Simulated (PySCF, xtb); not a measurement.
B(Cl)3(OH2) (BCl₃H₂O), SMILES ClB(Cl)Cl.O (of its parts, which are bonded in the computed structure), neutral, multiplicity 1.

GFN2-xTB (xtb) at its own geometry gives an orbital gap of 7.13 eV and a dipole moment of 4.81 D.

Coordinates come from a ωB97X-D3(BJ)/def2-SVP optimisation. The structure was generated by enumeration; whether it is a known compound was not checked.

Question: What does r2SCAN/def2-TZVP (PySCF) give? (Estimate from the structure and the level; the computed values follow.)

Answer: gap 6.55 eV (levels -7.29 and -0.73 eV), dipole 4.70 D.
